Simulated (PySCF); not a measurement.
## Correlation energy of Rn (radon, neutral)

[Xe] 4f14 5d10 6s1 6p6 6d1, high-spin 3D determinant (an excited configuration). Computed with PySCF 2.14 in aug-cc-pV5Z-PP with ECP60MDF (8s8p6d4f3g2h, 139 functions), with a scalar-relativistic core potential. Frozen: 5s2 5p6 5d10; 8 electrons correlated.

MP2 pair energies summed by pair of shells (mhartree):

```
 pair   energy  share (%)
6p-6p  -164.65       73.2
6p-6d   -37.29       16.6
6s-6p   -22.19        9.9
6s-6d    -0.67        0.3
```

Total MP2 correlation energy: -224.80 mhartree.

Same-spin part -37.77 and opposite-spin part -187.02 mhartree; SCS-MP2 scales them by 1/3 and 6/5 to -237.02 mhartree.
